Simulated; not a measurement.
Reaction (redistribution): `C[SiH](I)C=N` + dimethyl selenide → `C[SiH](C)I` + `C[Se]C=N`

Computed with an electronic-structure code on PBE0-D4/def2-TZVP structures; ΔE is electronic, products minus reactants. CCSD(T)/CBS is the MP2 limit (def2-TZVPP, def2-QZVPP) plus CCSD(T) − MP2 in def2-TZVPP, frozen cores. Functionals use def2-TZVPP. def2 core potentials past Kr. For I, Se outer-core shells are correlated without core-valence functions, which leaves a few kJ/mol of doubt a bond. Scalar relativity is left out up to krypton. Each species was taken in one conformer, which may not be the lowest.

```tsv
species	B97M-V energy (Eh)
`C[SiH](I)C=N`	-721.77305
`C[Se]C`	-2480.96671
`C[SiH](C)I`	-667.64785
`C[Se]C=N`	-2535.10842
```

Problem. Work out ΔE.

Solution. ΔE = (-667.64785) + (-2535.10842) − (-721.77305) − (-2480.96671) = -0.01651 Eh = -43.3 kJ/mol. CCSD(T)/CBS gives -33.4 kJ/mol.

Largest T1 diagnostic among the species: 0.011.

From PBE to PBE0 (25 % exact exchange), in def2-TZVPP and without D4, ΔE moves by +3.5 kJ/mol. At CCSD(T), def2-SVP lies +3.3 kJ/mol from the extrapolated value and def2-TZVPP +0.4 kJ/mol.

Wall-clock times of runs on species here (9 to 11 atoms): PBE0-D4/def2-TZVPP single point (4 runs), 2.1 to 3.5 s each; CCSD(T)/def2-TZVPP single point (4 runs), 27 s to 3.8 min each. They ran on 2 to 4 threads of Arm Neoverse V2 or Intel Xeon at 2.8 GHz (where recorded). Some hosts were shared, so the times are rough. The program was a development build.
